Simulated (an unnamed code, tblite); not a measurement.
Cost and result up the ladder for Al(PMe2H)H3 (C₂H₁₀AlP) (14 atoms). The state is a singlet with charge 0. Geometry: PBE-D4/def2-SVP.

```xyz
14

Al    0.828   -2.016    0.694
P     0.396    0.343    0.100
C     0.043    0.596   -1.689
C    -1.052    1.060    0.983
H     1.408    1.327    0.344
H     0.936    0.304   -2.276
H    -0.228    1.645   -1.919
H    -0.790   -0.077   -1.975
H    -1.928    0.406    0.798
H    -0.845    1.057    2.071
H    -1.279    2.091    0.649
H    -0.619   -2.513    0.154
H     1.016   -1.887    2.293
H     2.115   -2.336   -0.227
```

The unnamed code on 4 threads of Arm Neoverse V1 on a shared host; xTB runs through tblite. Times are rough, summed over both states, and most runs start from the orbitals of an earlier one. PBE0-D4/def2-TZVP serves as the yardstick here, not as an exact answer. The other state is a doublet.

The xTB rows come from tblite. HOMO above LUMO, or a gap near zero within one spin, warns that the state may not be the lowest or that an electron is smeared out.

Raw xTB energies of ions are shifted by several eV.

```
                         level  functions  vertical IE (eV)  difference from PBE0-D4/def2-TZVP (eV)                                     remarks
                      GFN2-xTB         36             13.26                                    3.67                                           –
           r2SCAN-D4/def2-TZVP        196              9.38                                   -0.21                                           –
                      GFN1-xTB         46             14.25                                    4.66                                           –
             PBE0-D4/def2-TZVP        196              9.58                                    0.00                                           –
PBE-D4/def2-TZVP (with forces)        196              9.24                                   -0.34  gap within one spin near zero (+1 doublet)
```

**Question.** Estimate how long each takes.

**Answer.** PBE-D4/def2-TZVP (with forces) 6.8 s; PBE0-D4/def2-TZVP 9.8 s; r2SCAN-D4/def2-TZVP 15 s. On shared hardware such times vary by a factor of up to 3.
